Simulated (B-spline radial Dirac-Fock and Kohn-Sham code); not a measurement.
**Form factor and incoherent scattering function of U⁺**

System: U⁺, configuration 1s2 2s2 2p6 3s2 3p6 3d10 4s2 4p6 4d10 4f14 5s2 5p6 5d10 5f3 6s2 6p6 7s2.

Level of theory: relativistic Hartree-Fock (Dirac-Fock) wave functions, averaged over the configuration; an atomic code on a B-spline grid. f₀ is the Fourier transform of the spherical electron density, S the Waller-Hartree incoherent function, and s = sin θ/λ.

```tsv
s (Å⁻¹)	f₀	S
0	91.000	0.000
0.05	89.500	1.864
0.1	85.877	5.264
0.15	81.523	8.507
0.2	77.091	11.548
0.25	72.765	14.389
0.3	68.661	17.104
0.35	64.868	19.679
0.4	61.410	22.049
0.45	58.263	24.213
0.5	55.382	26.228
0.6	50.248	30.014
0.7	45.779	33.570
0.8	41.874	36.878
0.9	38.461	39.931
1	35.463	42.715
1.1	32.795	45.213
1.2	30.388	47.430
1.4	26.187	51.200
1.6	22.692	54.418
1.8	19.879	57.322
2	17.709	60.004
2.5	14.339	65.873
3	12.292	70.475
3.5	10.492	73.872
4	8.819	76.405
5	6.374	80.019
6	5.134	82.531
```

f₀ starts at the number of electrons, 91, and has fallen to half at s ≈ 0.71 Å⁻¹. The sum of ⟨r²⟩ over the electrons is 86.66 bohr².

Values without a named source are computed, but for edge energies of neutral atoms, which are taken from tables.
